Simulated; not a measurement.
Bk IV, 94 electrons, occupied as [Rn] 5f8. Method: scalar-relativistic Kohn-Sham, PBE, spin-polarised, spherical densities, point nucleus; open shells are filled with parallel spins first (spin-orbit coupling, left out, can overturn this in heavy ions); computed with a radial shooting solver on a logarithmic mesh with Libxc functionals.

Normalised radial functions P(r) = r R(r), r in bohr:

```
   r/bohr * 6s down, o 5f down (the largest magnitude, 0.967, reaches the edge; | marks zero, & curves that meet)
 0.000927                             o *
 0.001439                             o  *
 0.002235                             o  *
  0.00347                             o   *
 0.005388                             o   *
   0.0083                             o  *
  0.01289                             o*
  0.02001                          *  o
  0.03107                       *     o
  0.04824                          *  |o
  0.07491                             |  o *
   0.1163                             |      *o
   0.1792                      *      |             o
   0.2782                     *       |           o
   0.4319                        o    |             *
   0.6707     o                       |  *
    1.041  &                          |
    1.617       *    o                |
    2.511                      o*     |
    3.867                           o *
```

6s down: eigenvalue -80.454 eV, 5 radial nodes at r = 0.0139, 0.0580, 0.149, 0.327, 0.700 bohr, <r> = 1.32 bohr, 90 % of the charge inside 1.87 bohr. 5f down: eigenvalue -29.649 eV, 1 radial node at r = 0.392 bohr, <r> = 1.18 bohr, 90 % of the charge inside 1.89 bohr.

The calculation behind this took 4.7 s (wall time) on one thread (processor not recorded).
